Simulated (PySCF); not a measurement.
Screening by computed properties: pick the candidate that meets the target.

Each SMILES stands for a single optimised conformer of the isolated species, non-relativistic unless stated. Electronic properties by PySCF.

The conformers computed, where there is a choice (atom-mapped SMILES and torsion angles):
- `[CH3:1][C:2](=[O:3])[C@@H:4]1[CH2:5][C@:6]1([SiH3:7])[S:8][SiH3:9]`: C1–C2–C4–C5 -163°, C5–C6–S8–Si9 18°
- `[SiH3:1][O:2][Si@@H:3]1[O:4][SiH2:5][C@H:6]1[CH:7]([Cl:8])[Cl:9]`: Si1–O2–Si3–O4 15°, Si5–C6–C7–Cl8 -68°
- `[CH2:1]=[CH:2][CH2:3][C:4]1=[CH:5][C:6](=[O:7])[SiH2:8][CH2:9]1`: C1–C2–C3–C4 -117°, C2–C3–C4–C5 -110°
- `[CH2:1]=[CH:2][SiH2:3][S:4][Si:5]([CH3:6])([CH3:7])[CH:8]=[O:9]`: C1–C2–Si3–S4 26°, C2–Si3–S4–Si5 58°, Si3–S4–Si5–C6 -101°, S4–Si5–C8–O9 -12°
- `[CH3:1]/[C:2](=[CH:3]/[C:4]#[N:5])[CH2:6][F:7]`: C1–C2–C6–F7 27°

(1) Wanted: HOMO energy above -6.8 eV (PBE0/pcSseg-1) and dipole moment below 3.5 D (PBE0/pcSseg-1), at GFN2-xTB geometries. Which candidate meets both?
A. `C/C(=C/C#N)CF`
B. `[SiH3]O[Si@@H]1O[SiH2][C@H]1C(Cl)Cl`
C. `CC(=O)[C@@H]1C[C@]1([SiH3])S[SiH3]`
D. `C=C[SiH2]S[Si](C)(C)C=O`
E. `C=CCC1=CC(=O)[SiH2]C1`

Answers

(1) C. Computed values:
```
                            species  HOMO energy  dipole moment
[SiH3]O[Si@@H]1O[SiH2][C@H]1C(Cl)Cl     -8.12 eV         2.35 D
                      C/C(=C/C#N)CF     -7.97 eV         3.71 D
            C=C[SiH2]S[Si](C)(C)C=O     -6.99 eV         3.24 D
 CC(=O)[C@@H]1C[C@]1([SiH3])S[SiH3]     -6.62 eV         2.69 D
              C=CCC1=CC(=O)[SiH2]C1     -6.48 eV         4.16 D
```

Run times: 5 timed runs behind this (PBE0/pcSseg-1 NMR shielding; inputs of 13 to 21 atoms) took 30 s to 2.6 min of wall time each (median 45 s), on one thread of various Arm Neoverse and Intel Xeon processors. The hosts were shared, so the times are rough.
